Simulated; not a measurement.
Reactions of `B[CH2][GaH2]`.

Isolated molecules relaxed with PBE0-D4/def2-TZVP; ΔE leaves out vibrations. CCSD(T)/CBS is the MP2 limit (def2-TZVPP, def2-QZVPP) plus CCSD(T) − MP2 in def2-TZVPP, frozen cores. This one scheme is used for every species. Functionals use def2-TZVPP. Elements past krypton have def2 core potentials. For As, Ga, Sb, Sn outer-core shells are correlated without core-valence functions, which leaves a few kJ/mol of doubt a bond. Scalar relativity is left out up to krypton. One conformer a species, not always the lowest. Close contacts that the SMILES don't draw, and that count in the energies: Ga···Cl 2.78 Å in `Cl[SiH2][CH2][GaH2]`.

| reaction | ωB97X-V (kJ/mol) | PBE0-D4 (kJ/mol) | ωB97M-V (kJ/mol) | CCSD(T)/CBS(def2) (kJ/mol) |
| --- | --- | --- | --- | --- |
| `B[CH2][GaH2]` + `CN[SiH2][SiH3]` → `BN(C)[SiH2][SiH3]` + `[CH3][GaH2]` | -114 | -110 | -116 | -115 |
| `B[CH2][GaH2]` + `CS[SiH2]O` → `BO[SiH2]SC` + `[CH3][GaH2]` | -99 | -91 | -97 | -95 |
| `B[CH2][GaH2]` + `CCO` → `BOCC` + `[CH3][GaH2]` | -116 | -109 | -115 | -113 |
| `B[CH2][GaH2]` + `[AsH3]` → `[GaH2][AsH2]` + `BC` | -41 | -43 | -39 | -38 |
| `B[CH2][GaH2]` + CH₃SH → `C[S][GaH2]` + `BC` | -77 | -78 | -75 | -76 |
| `B[CH2][GaH2]` + `C[SiH2]Cl` → `Cl[SiH2][CH2][GaH2]` + `BC` | 10 | 11 | 9 | 11 |
| `B[CH2][GaH2]` + `[CH3][SnH3]` → `[CH3][SnH2][GaH2]` + `BC` | -27 | -31 | -27 | -29 |
| `B[CH2][GaH2]` + `[OH][SbH2]` → `[GaH2][O][SbH2]` + `BC` | -60 | -49 | -55 | -55 |
| `B[CH2][GaH2]` + `C=C=N` → `BCN=C=C` + `[GaH3]` | 85 | 92 | 91 | 98 |
| `B[CH2][GaH2]` + CH₃OH → `CO[CH2][GaH2]` + BH₃ | 135 | 149 | 142 | 145 |

Largest T1 diagnostic: 0.016, for `[GaH2][O][SbH2]`.

Wall times of runs on species here (4 to 15 atoms): PBE0-D4/def2-TZVPP single point (25 runs), 0.35 to 6 s each; wB97M-V/def2-TZVPP single point (25 runs), 1.1 to 24 s each; MP2/def2-QZVPP single point (17 runs), 4.6 to 47 s each; PBE0-D4/def2-TZVP vibrational analysis (22 runs), 3.5 s to 4.5 min each. They ran on 2 to 4 threads of various AMD EPYC, Arm Neoverse and Intel Xeon processors (where recorded). Some hosts were shared with other jobs. The program was a development build.
